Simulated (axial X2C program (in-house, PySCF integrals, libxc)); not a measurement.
**Photoelectron levels of McC⁻ by EOM-IP-CCSD**

Calculated with an axial X2C code built on PySCF integrals: two-component X2C with atomic mean-field Coulomb and Gaunt terms, Gaussian nuclei, basis Mc dyall-acv3z, C dyall-av3z with contracted cores.

R = 2.201 Å (near the PBE0 minimum at charge -1 of the determinant lowest at the starting distance; the state shown can have its own minimum elsewhere).

Hartree–Fock spinors of McC⁻ (one of each Kramers pair; a window near the gap, which can cut inner shells):

```csv
ω,occupied,ε (eV),character
5/2,yes,-19.31,100% Mc d
1/2,yes,-18.14,"56% Mc s, 19% Mc d, 11% C s"
1/2,yes,-11.96,"54% C s, 22% Mc p, 11% Mc s"
1/2,yes,-5.85,"69% Mc p, 15% C p, 6% C s"
3/2,yes,-1.77,"72% C p, 21% Mc p, 4% Mc d"
1/2,yes,-1.47,"55% C p, 34% Mc p, 4% Mc s"
1/2,no,3.00,"86% Mc p, 12% Mc s"
3/2,no,3.07,"96% Mc p, 3% Mc d"
1/2,no,3.09,97% Mc p
1/2,no,3.82,"76% Mc s, 12% Mc p, 10% C p"
1/2,no,5.11,"77% Mc d, 16% C p, 5% C s"
3/2,no,5.18,"77% Mc d, 20% Mc p, 2% C p"
```

Vertical detachment energies of McC⁻ to the states of McC:

```
Ω of McC  vertical detachment energy (eV)  above lowest (cm⁻¹)                 ionised spinor  one-hole weight
     1/2                            1.487                    0  40% C pσ, 19% C pπ, 15% Mc pπ             0.91
     3/2                            1.490                   30            72% C pπ, 21% Mc pπ             0.89
```

(1) How far does the lowest EOM-IP-CCSD energy lie from the Koopmans value −ε of the highest filled spinor?

This point took 39 s on 1 thread of Arm Neoverse N1, on a shared host.

Reference electrons by ω block (each with its −ω partner): 1/2: 33, 3/2: 18, 5/2: 8, 7/2: 2. 20 electrons of McC⁻ correlated (inner shells frozen), 88 natural virtual spinors (a truncated set); levels can be off by some tenths of an eV. Roots sought by Ω: (1/2: 4, 3/2: 3, 5/2: 1); the list ends where they run out and leaves out roots under 60 % one-particle weight. The solver can skip a root, and states that need a further excitation, which the method places far too high, are missing though they may lie low or lowest. T1 of the reference 0.032 (Lee–Taylor). Number of frozen shells: Mc 6 s, 5 p, 3 d, 2 f; C 1 s. Large amplitudes in the reference (orbital relaxation or multireference character) lower the reliability.

Results:

(1) 1.487 eV against 1.47 eV, a shift of 0.02 eV: relaxation of the final state lowers the energy and the loss of correlation raises it.
